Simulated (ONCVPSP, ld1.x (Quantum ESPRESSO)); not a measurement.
## Pseudopotentials across the periodic table

Generated with ld1.x 7.5 (TM, RRKJ, ultrasoft, PAW), atompaw 4.2 or ONCVPSP 4.0.1. The cutoff is in Ry: for ld1.x and atompaw files where the sum of valence levels is converged to 10 mRy in a Bessel basis, for ONCV files where the hardest occupied wave has 1 mHa per electron of residual kinetic energy. The error is the largest all-electron minus pseudo excitation energy over each file’s own four to seven test configurations (ionisations up to +4, promotions, holes and added fractions of an electron), all of which were solved. The labels leave out finer settings (local radius, basis sizes, second energies), which also bear on the numbers. Spin-polarised tests are not counted. The rows are a selection from randomly drawn settings: files with unsolved tests, undetermined cutoffs or missed reference levels are left out.

A true bound ghost makes a file unfit for plane-wave use even where its test errors are small: the radial tests pick states by their node count and pass the ghost by.

```tsv
element	potential	cutoff (Ry)	largest error (meV)	bound ghosts
V	ONCV, PBEsol, fully relativistic, rc 1.35/1.45/1.20 (spd), local smoothed, core correction yes, reference 3s2 3p6 3d3 4s2, qcut 11.6/7.8/12.3, projectors 2/3/3	114	+6.7	none
Cr	ONCV, PBE, scalar-relativistic, rc 1.15/1.45/1.25 (spd), local smoothed, core correction yes, reference 3s2 3p6 3d4, qcut 8.4/8.7/13.3, projectors 2/2/2	120	+15	none
Br	TM, PW91, fully relativistic, rc 1.45/1.50/1.50 (spd), local s, core correction yes, reference 4s2 4p5	45	+36	d5/2, d3/2
Cs	ONCV, PBEsol, scalar-relativistic, rc 2.18/2.30/2.65 (spd), local smoothed, core correction no, reference 5s2 5p6 6s1, qcut 3.8/3.6/3.1, projectors 2/2/2	14	-14	none
Ce	ONCV, PBE, scalar-relativistic, rc 2.55/2.20/4.00/1.00 (spdf), local smoothed, core correction no, reference 4f1 5s2 5p6 5d1 6s2, qcut 5.8/7.1/3.1/18.7, projectors 2/1/2/1	258	+129	s, p
Re	ONCV, LDA (Perdew-Wang 92), fully relativistic, rc 1.80/1.30/2.15 (spd), local smoothed, core correction yes, reference 5s2 5p6 5d5 6s1.5, qcut 6.6/7.2/5.9, projectors 2/2/2	90	-5.9	s, d3/2
Fr	ONCV, PBE, scalar-relativistic, rc 2.50/2.95/3.05 (spd), local smoothed, core correction yes, reference 6s2 6p6 7s1, qcut 4.9/3.6/3.7, projectors 2/1/2	16	-30	none
```

Question: Fill in the row for Xe: ONCV, PBE, fully relativistic, rc 1.75/1.70/1.90 (spd), local smoothed, core correction yes, reference 5s2 5p4, qcut 3.5/5.9/4.9, projectors 2/2/2.

Answer: cutoff 62 Ry, largest error -28 meV, bound ghosts: p3/2, d5/2, d3/2.

Question: Fill in the row for At: ONCV, PBE, fully relativistic, rc 1.15/1.65/1.50 (spd), local smoothed, core correction yes, reference 5s2 5p6 5d10 6s2 6p5, qcut 9.2/8.9/8.3, projectors 3/2/3.

Answer: cutoff 78 Ry, largest error -110 meV, bound ghosts: none.

Time and hardware: 9 timed runs behind this took 2.6 to 9.9 s of wall time each (median 5.4 s), on one thread (processor not recorded).
